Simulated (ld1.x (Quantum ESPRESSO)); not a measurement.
**LDA (PZ) TM semilocal dataset for Rb, scalar-relativistic all-electron reference.**

The input file (ld1.x (Quantum ESPRESSO) 7.5):

```
&input
   title='Rb', zed=37., rel=1, dft='PZ', iswitch=3,
   config='[Kr] 4d1 5s0 5p0',
   nld=3, rlderiv=4.55, eminld=-4.0, emaxld=5.0, deld=0.02
 /
 &inputp
   pseudotype=1, tm=.true., lloc=2,
   nlcc=.false.,
   file_pseudopw='Rb.pp', file_wfcaegen='ae.wfc', file_wfcncgen='nc.wfc'
 /
3
4S  1  0   2.00   0.00  2.35  2.35  0.0
4P  2  1   6.00   0.00  1.75  1.75  0.0
4D  3  2   1.00   0.00  4.20  4.20  0.0
 &test
   configts(1)='4s2 4p6 4d1 5s0 5p0'
 /
```

Command:

```bash
ld1.x < Rb.in > Rb.out
```

Output (shortened: banner, matrices, multipoles, cross overlaps and the repeated all-electron block are left out):

```
Program LD1 v.7.5
     --------------------------- All-electron run ----------------------------

     Rb
     scalar relativistic calculation

     atomic number is 37.00
     dft =PZ   lsd =0 sic =0 latt =0  beta=0.20 tr2=1.0E-14
     Exchange-correlation= PZ
                           (   1   1   0   0   0   0   0)
     mesh =1219 r(mesh) = 100.89517 a.u. xmin = -7.00 dx = 0.01250
     1 Ry =  13.60569312 eV, c = 137.03599908

     n l     nl                  e(Ry)          e(Ha)          e(eV)
     1 0     1S 1( 2.00)     -1103.3110      -551.6555    -15011.3107
     2 0     2S 1( 2.00)      -147.4864       -73.7432     -2006.6542
     2 1     2P 1( 6.00)      -130.8736       -65.4368     -1780.6263
     3 0     3S 1( 2.00)       -21.9146       -10.9573      -298.1630
     3 1     3P 1( 6.00)       -16.5874        -8.2937      -225.6825
     4 0     4S 1( 2.00)        -2.4314        -1.2157       -33.0814
     4 1     4P 1( 6.00)        -1.2597        -0.6298       -17.1384
     3 2     3D 1(10.00)        -7.7448        -3.8724      -105.3729
     4 2     4D 1( 1.00)        -0.0465        -0.0232        -0.6324
     5 0     5S 1( 0.00)        -0.2166        -0.1083        -2.9468
     5 1     5P 1( 0.00)        -0.0972        -0.0486        -1.3230

     final scf error:  7.4E-15 reached in  27 iterations

     Etot =   -5955.117948 Ry,   -2977.558974 Ha,  -81023.507314 eV

     Ekin =    6097.037738 Ry,    3048.518869 Ha,   82954.424422 eV
     Encl =  -14356.200783 Ry,   -7178.100392 Ha, -195326.062271 eV
     Eh   =    2498.118785 Ry,    1249.059392 Ha,   33988.637567 eV
     Exc  =    -194.073687 Ry,     -97.036844 Ha,   -2640.507031 eV

     normalization and overlap integrals

     s(1S/1S) =  1.000000  <r> =   0.0403  <r2> =    0.0022  r(max) =   0.0264
     s(2S/2S) =  1.000000  <r> =   0.1781  <r2> =    0.0374  r(max) =   0.1498
     s(2P/2P) =  1.000000  <r> =   0.1552  <r2> =    0.0295  r(max) =   0.1196
     s(3S/3S) =  1.000000  <r> =   0.5116  <r2> =    0.3008  r(max) =   0.4500
     s(3P/3P) =  1.000000  <r> =   0.5195  <r2> =    0.3156  r(max) =   0.4444
     s(4S/4S) =  1.000000  <r> =   1.4528  <r2> =    2.4110  r(max) =   1.2543
     s(4P/4P) =  1.000000  <r> =   1.7248  <r2> =    3.4597  r(max) =   1.4213
     s(3D/3D) =  1.000000  <r> =   0.5257  <r2> =    0.3388  r(max) =   0.3922
     s(4D/4D) =  1.000000  <r> =   7.5663  <r2> =   73.7753  r(max) =   5.7637
     s(5S/5S) =  1.000000  <r> =   5.0251  <r2> =   29.2121  r(max) =   4.0616
     s(5P/5P) =  1.000000  <r> =   7.5272  <r2> =   65.3987  r(max) =   6.2126

     ------------------------ End of All-electron run ------------------------

     --------------------- Generating NC pseudopotential ---------------------

      Generating local pot.: lloc=2, matching radius rcloc =   4.2000

      Wfc   4S  rcut= 2.373  Using Troullier-Martins method

      Wfc   4P  rcut= 1.758  Using Troullier-Martins method

     ------------------- End of pseudopotential generation -------------------

     Computing logarithmic derivative in   4.57383
     Computing logarithmic derivative in   4.57383
     Computing the partial wave expansion
     R is outside the sphere for l=    0 j= 0.00
     R is outside the sphere for l=    1 j= 0.00
       no projector for channel:   2

     ---------------------- Testing the pseudopotential ----------------------

     Rb
     scalar relativistic calculation

     atomic number is 37.00   valence charge is  9.00
     dft =PZ   lsd =0 sic =0 latt =0  beta=0.20 tr2=1.0E-14
     mesh =1219 r(mesh) = 100.89517 xmin = -7.00 dx = 0.01250

     n l     nl             e AE (Ry)        e PS (Ry)    De AE-PS (Ry)
     1 0     4S   1( 2.00)       -2.43143       -2.43143       -0.00000
     2 1     4P   1( 6.00)       -1.25965       -1.25966        0.00001
     3 2     4D   1( 1.00)       -0.04648       -0.04652        0.00004
     2 0     5S   1( 0.00)       -0.21659       -0.24737        0.03079  !
     3 1     5P   1( 0.00)       -0.09724       -0.09743        0.00019

     eps = 4.7E-15  iter = 13

     Etot =   -5955.117948 Ry,   -2977.558974 Ha,  -81023.507314 eV
     Etotps =   -48.313583 Ry,     -24.156791 Ha,    -657.339783 eV

     Ekin =      13.870675 Ry,       6.935337 Ha,     188.720146 eV
     Encl =     -89.932347 Ry,     -44.966174 Ha,   -1223.591921 eV
     Ehrt =      38.024390 Ry,      19.012195 Ha,     517.348181 eV
     Ecxc =      -7.082498 Ry,      -3.541249 Ha,     -96.362300 eV
     Epseu=      -3.193802 Ry,      -1.596901 Ha,     -43.453889 eV

     ---------------------- End of pseudopotential test ----------------------
```

Generation and configuration tests took about 1.9 s on one core of a shared server CPU.
